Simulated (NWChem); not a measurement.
|  | SMILES | formula | geometry optimised at |
|---|---|---|---|
| A | Br[SiH2]Br | SiH2Br2 | PBE0/def2-SVP |
| B | [SiH](C)(C)C | C3H10Si | PBE0/def2-SVP |
| C | FS(F)(F)F | SF4 | PBE0/def2-SVP |
| D | ClC(Br)(Br)Br | CBr3Cl | PBE0/def2-SVP |

Task: Rank by dipole moment, lowest first, as NWChem gives it at B3LYP/def2-TZVPD.

Result: D (0.07 D), B (0.55 D), C (0.81 D), A (1.09 D)
